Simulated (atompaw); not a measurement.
## Building the PAW (atompaw) potential for Os (Z = 76) (PBE, scalar-relativistic).

* Element: Os
* Generator: atompaw 4.2.0.5
* Type: PAW
* Functional: PBE
* Relativity: scalar-relativistic
* Frozen core: [Kr] 4d10
* Valence charge: 30
* Reference configuration: 4f14 5s2 5p6 5d6 6s2 6p0
* Partial waves: 5s (bound): rc 1.80 bohr; 6s (bound): rc 2.45 bohr; 5p (bound): rc 1.70 bohr; 6p (bound, empty): rc 2.45 bohr; 5d (bound): rc 1.95 bohr; 5d channel at 4.3 Ry: rc 2.45 bohr; 4f (bound): rc 0.65 bohr; 4f channel at -0.25 Ry: rc 0.65 bohr
* Local potential: ultrasoft scheme with l = 4 at 0 Ry, radius 1.90 bohr
* Core correction: smooth core density matched at 2.35 bohr
* Augmentation charge: gaussian compensation charge, radius 1.80 bohr; PAW radius 2.45 bohr; waves and projectors: custom rrkj vanderbiltortho

All-electron outer shells of the reference configuration (PBE, scalar-relativistic, ld1.x):

| shell | level (eV) | outermost node (bohr) | outermost maximum (bohr) |
| --- | --- | --- | --- |
| 4p | -471.68 | 0.23 | 0.42 |
| 4d | -272.86 | 0.21 | 0.44 |
| 5s | -91.55 | 0.51 | 0.91 |
| 4f | -51.98 | – | 0.40 |
| 5p | -50.84 | 0.55 | 1.03 |
| 5d | -6.25 | 0.60 | 1.36 |
| 6s | -6.15 | 1.20 | 2.48 |
| 6p | -1.27 | 1.44 | 3.56 |

Question: Does the potential have ghost states?

Answer: No extra level below or beside the all-electron valence levels (s, p, d, f tested). The logarithmic derivative shows an extra or strongly shifted pseudo pole above the reference energy (s near 1.22 Ry).

Question: Is the overlap operator S = 1 + Σ q|β⟩⟨β| positive definite (Bessel basis up to 400 Ry)?

Answer: Yes: its lowest eigenvalue is 0.34 (s channel).

Run time: the atompaw run behind this took 23 s on one thread (processor not recorded).
